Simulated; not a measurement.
`[BH2][Zn][F]` + CH₃SH → `C[S][Zn][F]` + BH₃ at 298.15 K and 1 bar (cleavage of the Zn–B bond).

Program: an electronic-structure code. Geometries: PBE0-D4/def2-TZVP. ΔE: electronic, gas phase. CCSD(T)/CBS is the MP2 limit (def2-TZVPP, def2-QZVPP) plus CCSD(T) − MP2 in def2-TZVPP, frozen cores. This one scheme is used for every species. Scalar relativity is left out up to krypton. Each species was taken in one conformer, which may not be the lowest.

| species | CCSD(T)/CBS energy (Eh) | H − E (kJ/mol) | S (J/(mol·K)) |
| --- | --- | --- | --- |
| `[BH2][Zn][F]` | -1904.16040 | 70.6 | 282.2 |
| CH₃SH | -438.22835 | 133.0 | 253.2 |
| `C[S][Zn][F]` | -2315.86770 | 126.2 | 337.1 |
| BH₃ | -26.55200 | 78.7 | 188.3 |

H − E and S are ideal-gas, rigid-rotor, harmonic terms from PBE0-D4/def2-TZVP, for one conformer and one mirror image of each species. 1 Eh = 2625.50 kJ/mol, R = 8.31446 J/(mol·K).

Q: By hand: ΔE, ΔH, ΔS and ΔG.

A: ΔE = (-2315.86770) + (-26.55200) − (-1904.16040) − (-438.22835) = -0.03095 Eh = -81.3 kJ/mol. Δ(H − E) = 126.2 + 78.7 − 70.6 − 133.0 = 1.3, so ΔH = -80.0 kJ/mol. ΔS = 337.1 + 188.3 − 282.2 − 253.2 = -10.0 J/(mol·K). ΔG = -80.0 − 298.15 × (-10.0)/1000 = -77.0 kJ/mol.

Q: By hand: the equilibrium constant, and the temperature at which ΔG would vanish if ΔH and ΔS stayed fixed.

A: log₁₀ K = −ΔG/(RT ln 10) = 13.5. ΔG = 0 at ΔH/ΔS = 8000 K, far beyond where these terms or the molecules hold.

The number of gas molecules stays the same, so ΔS is small and ΔH decides. A doubt of 5 kJ/mol in ΔE shifts log₁₀ K by 0.9 here. Other conformers and mirror images would add mixing entropy, several J/(mol·K) or more a flexible species. These are equilibria of isolated gas molecules and say nothing of rates. Largest T1 diagnostic: 0.016 (customary marks: 0.02 for closed shells, 0.045 for open ones).

Wall-clock times of runs on species here (4 to 7 atoms): PBE0-D4/def2-TZVPP single point (4 runs), 0.35 to 2.2 s each; CCSD(T)/def2-TZVPP single point (2 runs), 0.85 to 1.4 s each; PBE0-D4/def2-TZVP relaxation (4 runs), 2 to 31 s each; CCSD(T)/def2-QZVPP single point (2 runs), 4.6 to 14 s each; PBE0-D4/def2-TZVP vibrational analysis (4 runs), 3.5 to 71 s each. They ran on 2 to 4 threads of Arm Neoverse V2 or Intel Xeon 6975P-C (where recorded). Some hosts were shared with other jobs. The program was a development build.
